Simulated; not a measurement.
Redistribution: SiH3(OH) + SiH(SiH3)2F → SiH2(OH)(SiH3) + SiH2(SiH3)F

Species: SiH3(OH) (silanol), singlet; SiH(SiH3)2F, singlet; SiH2(OH)(SiH3), singlet; SiH2(SiH3)F, singlet. The partners trade H for SiH3; both sit on Si, so the bond types are kept.

Shapes, held fixed at every level: PBE0-D4/def2-TZVP. Flexible molecules stand in one conformer, not always the lowest. Programs: an electronic-structure code. The zero-point and thermal change to 298 K, harmonic and unscaled (PBE0-D4/def2-TZVP), is -0.4 kJ/mol.

```tsv
level	kind	ΔH(298 K) (kJ/mol)	less CCSD(T)/CBS estimate	core time (sum over the molecules)
HF/def2-TZVPP	Hartree–Fock	+2.7	-2.2	–
SPW92/def2-TZVPP	LDA	+3.4	-1.5	9.9 s
BHLYP-D4/def2-TZVPP	global hybrid	+5.7	+0.8	18 s
PBE0-D4/def2-TZVPP	global hybrid	+4.8	-0.1	18 s
CCSD(T)/def2-SVP	coupled cluster or CI	+5.8	+0.9	14 s
CCSD/def2-SVP	coupled cluster or CI	+5.5	+0.6	–
CCSD(T)/def2-TZVPP	coupled cluster or CI	+4.5	-0.4	6.7 min
CCSD(T)/CBS estimate	coupled cluster or CI	+4.9	0.0	8.6 min
```

The highest level, CCSD(T)/CBS estimate, gives ΔH(298 K) = +4.9 kJ/mol; the levels span +2.7 to +5.8. The column of differences is taken from that level and isn't an error. No measured value is set beside it here. The CBS estimate extrapolates MP2 from def2-TZVPP and def2-QZVPP and adds CCSD(T) − MP2 in the triple-zeta set, cores frozen. Core time is wall time times threads, on shared x86 and Arm servers, and rough.

Timing: 24 of the runs behind this (inputs of 6 to 11 atoms) needed 0.4 s to 1.8 min of wall time each (median 2.3 s), on 2 to 4 threads of AMD EPYC 7R13 or Arm Neoverse V2 (where recorded), plus one NVIDIA H100 GPU for one of the runs. Some hosts and some GPUs were shared, so the times are rough. The program was a development build.
